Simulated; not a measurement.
Coulomb parameter of the 5f shell of the californium ion Cf2+ in the model configuration [Rn] 5f9 7s1, as a second difference U = [E(n + 0.25) + E(n - 0.25) - 2 E(n)] / (0.25)^2 with all orbitals relaxed. "Bare": the charge of the atom changes with n. "Screened": the 7s shell takes up the change at fixed total charge, which measures U(5f,5f) + U(7s,7s) - 2 U(5f,7s). Calculated with a radial shooting solver on a logarithmic mesh with Libxc functionals: scalar-relativistic Kohn-Sham, PBEsol, spin-unpolarised, spherical densities, finite nucleus; Fermi nuclear charge, rms radius 5.84 fm (estimated from 0.836 A^(1/3) + 0.57 fm).

| case | configuration | E - E(n) (eV) |
|---|---|---|
| start | [Rn] 5f9 7s1 | 0.000 |
| bare +0.25 | [Rn] 5f9.25 7s1 | -5.623 |
| bare -0.25 | [Rn] 5f8.75 7s1 | 6.525 |
| screened +0.25 | [Rn] 5f9.25 7s0.75 | -1.665 |
| screened -0.25 | [Rn] 5f8.75 7s1.25 | 1.931 |

U(bare) = 14.444 eV, U(screened by 7s) = 4.263 eV, against the Slater integral F0(5f,5f) = 21.952 eV with frozen orbitals.

Time and hardware: 5 timed runs behind this took 0.19 s of wall time each, on one thread (processor not recorded).
